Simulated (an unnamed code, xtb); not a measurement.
## CHBBrCl: 4 structures ranked

4 gas-phase structures of CHBBrCl, found in a search over its isomers (lower ones may exist). Each was relaxed with GFN2-xTB:

A. `Cl[C+]=[BH-]Br`, a singlet
B. `ClC=BBr`, a singlet
C. `Cl[BH-]=[C+]Br`, a singlet
D. `ClB=CBr`, a singlet

Problem. Estimate their order in r2SCAN-D4/def2-SVP energy at these geometries, lowest first.

Solution. Calculated order at r2SCAN-D4/def2-SVP: D (0.0), B (5.4), C (32.6), A (33.7) kcal/mol.

Energies above the lowest of each column, in kcal/mol; the last columns are at PBE0-D3(BJ)/def2-SVP geometries and were run for some of them only (a dash: not run or not comparable):

```csv
structure,GFN2-xTB,HF/STO-3G,r2SCAN-D4/def2-SVP,PBE0-D3(BJ)/def2-SVP,CCSD(T)/def2-TZVP
D,0.0,5.9,0.0,0.0,0.0
B,1.2,0.0,5.4,6.2,5.5
C,31.1,24.9,32.6,relaxes to D,–
A,19.3,39.9,33.7,–,–
```

CCSD(T)/def2-TZVP puts D lowest of those it was run on; HF/STO-3G picks B. Frequencies (PBE0-D3(BJ)/def2-SVP) were run for B, D alone.

Over these structures GFN2-xTB departs from r2SCAN-D4/def2-SVP by 4.7 kcal/mol on average once a common shift is removed. The r2SCAN-D4/def2-SVP energy: about 2.5 s on a shared host. (unnamed code, xtb 6.7.1.)

Hardware for the timed runs behind this: one thread of Arm Neoverse V1. The machines were shared with other jobs. The unnamed code was a development build.
